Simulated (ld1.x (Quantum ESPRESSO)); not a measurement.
## Configuration tests for cadmium (PAW)

- Element: cadmium
- Generator: ld1.x (Quantum ESPRESSO) 7.5
- Type: PAW
- Functional: PBE
- Relativity: scalar-relativistic
- Frozen core: [Ar] 3d10
- Valence charge: 20
- Reference configuration: 4s2 4p6 4d10 5s1 5p1
- Partial waves: 4s (bound): rcut 1.15, rcutus 1.20 bohr; 5s (bound): rcut 1.15, rcutus 1.20 bohr; 4p (bound): rcut 1.30, rcutus 1.75 bohr; 5p (bound): rcut 1.30, rcutus 1.75 bohr; 4d (bound): rcut 0.85, rcutus 1.15 bohr; 4d channel at 0.8 Ry: rcut 0.85, rcutus 1.15 bohr
- Local potential: all-electron potential smoothed inside 1.45 bohr (lloc = -1)
- Core correction: Bessel-smoothed model core inside 1.05 bohr
- Augmentation charge: BESSEL, radius 0.60 bohr

Energies are relative to the spin-unpolarised reference configuration 4s2 4p6 4d10 5s1 5p1; without spin polarisation the order of configurations can differ from experiment. Not all tests gave a result: test run stopped at test 7 of 7 (negative rho).

Its overlap operator is not positive definite in a basis up to 400 Ry (lowest eigenvalue p -0.97), so the file is unfit for use: the generalised eigenproblem breaks down once the basis is large enough, and its test numbers describe a broken file.

```
 valence configuration  charge  ΔE all-electron (eV)  error AE − PS (meV)
  4s2 4p6 4d10 5s2 5p0       0                -4.666                 +7.3
  4s2 4p6 4d10 5s1 5p0      +1                 4.607                 +8.0
  4s2 4p6 4d10 5s0 5p0      +2                21.733                 +5.0
  4s1 4p6 4d10 5s2 5p0      +1               108.851                 -410
4s2 4p6 4d10 5s1.5 5p0    +0.5                -0.955                 +8.1
   4s2 4p6 4d9 5s2 5p1       0                 7.980                  -93
```

Levels in the configuration 4s2 4p6 4d10 5s0 5p0:

```json
{"level": "4s", "all-electron (eV)": "-124.825", "pseudo (eV)": "-124.734"}
{"level": "4p", "all-electron (eV)": "-85.899", "pseudo (eV)": "-85.904"}
{"level": "4d", "all-electron (eV)": "-30.444", "pseudo (eV)": "-30.418"}
```

The ghost test of this file was not conclusive.

Time and hardware: the run behind this took 1.9 s (wall time) on one thread (processor not recorded).
